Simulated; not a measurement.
The iodine ion I3+, 50 electrons, occupied as [Kr] 4d10 5s1 5p2 6s1 (not the ground configuration). Calculated with a radial shooting solver on a logarithmic mesh with Libxc functionals: scalar-relativistic Kohn-Sham, SOGGA, spin-polarised, spherical densities, finite nucleus; open shells are filled with parallel spins first (spin-orbit coupling, left out, can overturn this in heavy ions); Fermi nuclear charge, rms radius 4.75 fm.

X-ray form factor f0, the Fourier transform of the density (f0(0) = 50):

| sin(theta)/lambda (1/angstrom) | f0 (electrons) |
|---|---|
| 0.05 | 49.200 |
| 0.1 | 47.203 |
| 0.15 | 44.719 |
| 0.2 | 42.133 |
| 0.25 | 39.535 |
| 0.3 | 36.968 |
| 0.4 | 32.186 |
| 0.5 | 28.119 |
| 0.6 | 24.807 |
| 0.8 | 20.173 |
| 1 | 17.275 |
| 1.25 | 14.548 |
| 1.5 | 12.093 |
| 2 | 8.217 |

Run time: the run behind this took 0.24 s (wall time) on one thread (processor not recorded).
